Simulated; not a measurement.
Reactions of `[F][Sn]([Cl])([Cl])[Br]`.

Computed with an electronic-structure code on PBE0-D4/def2-TZVP structures; ΔE is electronic, products minus reactants. CCSD(T)/CBS adds triple-zeta CCSD(T) − MP2 to the extrapolated MP2 energy (def2 sets, frozen cores). This one scheme is used for every species, atoms too. DFT in def2-TZVPP. Open shells (•) are unrestricted, without spin–orbit coupling. Spin–orbit coupling would lower the free atoms: clearly for Br. Elements past krypton have def2 core potentials. For Br, Sn outer-core shells are correlated without core-valence functions, so the limit isn't a true one: a few kJ/mol of doubt a bond, and 10 to 20 or more in all where bonds break to atoms. Scalar relativity is left out up to krypton. One conformer a species, not always the lowest. Close contacts that the SMILES don't draw, and that count in the energies: H···B 1.43 Å in `B1BC1`; H···B 1.49 Å in `BrB1BC1`.

```
                                                                         reaction  r2SCAN-D4 (eV)  CCSD(T)/CBS(def2) (eV)
`[F][Sn]([Cl])([Cl])[Br]` + `C=C(N)Cl` → `[NH2][Sn]([F])([Cl])[Cl]` + `C=C(Cl)Br`            1.23                    1.11
                           `[F][Sn]([Cl])([Cl])[Br]` → Br• + `[F][Sn]([Cl])[Cl]`•            3.18                    3.48
             `[F][Sn]([Cl])([Cl])[Br]` + SiH₄ → `[F][Sn]([SiH3])([Cl])[Cl]` + HBr            0.46                    0.49
               `[F][Sn]([Cl])([Cl])[Br]` + NH₃ → `[NH2][Sn]([F])([Cl])[Cl]` + HBr            0.92                    0.91
                `[F][Sn]([Cl])([Cl])[Br]` + H₂O → `[OH][Sn]([F])([Cl])[Br]` + HCl            0.60                    0.62
                 `[F][Sn]([Cl])([Cl])[Br]` + H–F → `[F][Sn]([F])([Cl])[Cl]` + HBr            0.51                    0.60
                     `[F][Sn]([Cl])([Cl])[Br]` + H₂ → `[Cl][SnH]([Cl])[Br]` + H–F            0.32                    0.22
                `[F][Sn]([Cl])([Cl])[Br]` + HCl → `[F][Sn]([Cl])([Cl])[Cl]` + HBr            0.16                    0.18
           `[F][Sn]([Cl])([Cl])[Br]` + `B1BC1` → `[F][SnH]([Cl])[Cl]` + `BrB1BC1`            0.34                    0.38
               `[F][Sn]([Cl])([Cl])[Br]` + H₂O → `[OH][Sn]([Cl])([Cl])[Br]` + H–F            0.29                    0.23
```

Largest T1 diagnostic: 0.016, for `[F][Sn]([Cl])[Cl]`•.

Wall times of runs on species here (2 to 8 atoms): PBE0-D4/def2-TZVPP single point (21 runs), 0.05 to 4.7 s each on 2 to 4 threads; r2SCAN-D4/def2-TZVPP single point (21 runs), 0.2 to 6.5 s each on 2 to 4 threads; CCSD(T)/def2-TZVPP single point (21 runs), 0.1 s to 3.8 min each on 2 to 4 threads, plus one NVIDIA H100 GPU for one of the runs; PBE0-D4/def2-TZVP vibrational analysis (21 runs), 0.15 s to 2.2 min each on 2 to 4 threads, plus one NVIDIA H100 GPU for one of the runs. They ran on various AMD EPYC, Arm Neoverse and Intel Xeon processors (where recorded). Some hosts and some GPUs were shared with other jobs. The program was a development build.
